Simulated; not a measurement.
Trial structure: CH5NSi (intended: SMILES C=N[SiH3]), every atom displaced at random, sigma 0.10 A.

```xyz
8

C      1.4903    -0.0070     0.3823
N      0.3144    -0.5673     0.6739
Si    -1.1759     0.0885    -0.1705
H      2.3195    -0.6959     0.9228
H      1.6279     0.6241    -0.5621
H     -1.2286     1.5324    -0.0345
H     -1.0423    -0.3871    -1.5970
H     -2.3053    -0.5877     0.3851
```
Charge 0, spin multiplicity 1.

Method: PBE/def2-TZVP, restricted.

After 8 energy evaluations the energy has fallen by 69.5 kJ/mol and the intended bonds are there. The end point (Cs): first-order saddle, 190i cm⁻¹. The lowest imaginary mode moves mainly H5, H8, H6, H7.
Displaced along the imaginary mode, the structure relaxes by a further 8.20 kJ/mol and now the bonds are those of the previous point (now against before: another conformation, C–N–Si–H torsions 0/121° against 60/61/180°). The end point (Cs): minimum.

Final geometry:
Bonds (Å): C1–N2 1.269, C1–H4 1.105, C1–H5 1.111, N2–Si3 1.758, Si3–H6 1.493, Si3–H7 1.505, Si3–H8 1.493; angles (°): N2–C1–H4 120.0, N2–C1–H5 124.6, H4–C1–H5 115.4, C1–N2–Si3 124.1, N2–Si3–H6 107.6, N2–Si3–H7 113.1, N2–Si3–H8 107.6, H6–Si3–H7 109.6, H6–Si3–H8 109.4, H7–Si3–H8 109.6.

Bonds are judged by distance (1.2 times the sum of covalent radii, 1.32 for bridging hydrogen, 1.5 where pieces are held stiffly; atoms across a flat four-ring of two O, N, S or halogen bridges, and doubly bridged s-block atoms, are not joined).
